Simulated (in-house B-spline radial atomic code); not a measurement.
Orbital energies and mean radii along the 83-electron series, configuration 1s2 2s2 2p6 3s2 3p6 3d10 4s2 4p6 4d10 4f14 5s2 5p6 5d10 5f5/2(3) 6s2. The effective charge is n√(-2ε), a non-relativistic measure. Computed with a B-spline radial code for spherical atoms: Dirac-Hartree-Fock, jj configuration that fills j = l - 1/2 first, finite nuclei.

For ions that NIST doesn't list, the configuration is carried over from the isoelectronic series.

| ion | Z | energy of 4f7/2 (Eh) | mean radius of 4f7/2 (bohr) | energy of 5f5/2 (Eh) | mean radius of 5f5/2 (bohr) | energy of 6s1/2 (Eh) | mean radius of 6s1/2 (bohr) | energy of 5p3/2 (Eh) | mean radius of 5p3/2 (bohr) | effective charge of 4f7/2 |
| --- | --- | --- | --- | --- | --- | --- | --- | --- | --- | --- |
| Mt26+ | 109 | -57.874 | 0.2642 | -24.783 | 0.63346 | -24.646 | 0.84621 | -38.938 | 0.55019 | 43.034 |
| Ds27+ | 110 | ? | ? | ? | ? | ? | ? | ? | ? | ? |
| Rg28+ | 111 | ? | ? | ? | ? | ? | ? | ? | ? | ? |
| Cn29+ | 112 | -66.64 | 0.25286 | -29.71 | 0.59151 | -29.244 | 0.79082 | -45.045 | 0.52347 | 46.179 |
| Fl31+ | 114 | -72.788 | 0.24585 | -33.205 | 0.56685 | -32.538 | 0.75725 | -49.344 | 0.50703 | 48.262 |
| Mc32+ | 115 | -75.952 | 0.24249 | -35.015 | 0.55536 | -34.257 | 0.74134 | -51.561 | 0.49918 | 49.3 |
| Lv33+ | 116 | -79.177 | 0.23923 | -36.867 | 0.54437 | -36.023 | 0.72598 | -53.823 | 0.49157 | 50.335 |
| Ts34+ | 117 | -82.461 | 0.23606 | -38.761 | 0.53386 | -37.839 | 0.71111 | -56.131 | 0.48418 | 51.369 |
| Og35+ | 118 | -85.805 | 0.23298 | -40.696 | 0.52378 | -39.706 | 0.69672 | -58.484 | 0.47701 | 52.4 |

Problem. Fill in the row of Ds27+.

Solution. energy of 4f7/2 (Eh): -60.735; mean radius of 4f7/2 (bohr): 0.2603; energy of 5f5/2 (Eh): -26.383; mean radius of 5f5/2 (bohr): 0.61874; energy of 6s1/2 (Eh): -26.134; mean radius of 6s1/2 (bohr): 0.82702; energy of 5p3/2 (Eh): -40.928; mean radius of 5p3/2 (bohr): 0.54099; effective charge of 4f7/2: 44.085.

Problem. Fill in the row of Rg28+.

Solution. energy of 4f7/2 (Eh): -63.657; mean radius of 4f7/2 (bohr): 0.25652; energy of 5f5/2 (Eh): -28.025; mean radius of 5f5/2 (bohr): 0.60478; energy of 6s1/2 (Eh): -27.666; mean radius of 6s1/2 (bohr): 0.80856; energy of 5p3/2 (Eh): -42.964; mean radius of 5p3/2 (bohr): 0.53209; effective charge of 4f7/2: 45.133.

Problem. How does the screening of 4f7/2 change?

Solution. Z less the effective charge goes from 65.97 at Z = 109 to 65.60 at Z = 118.

Timing: 9 timed runs behind this took 0.91 to 1.4 s of wall time each (median 1.3 s), on one thread (processor not recorded).
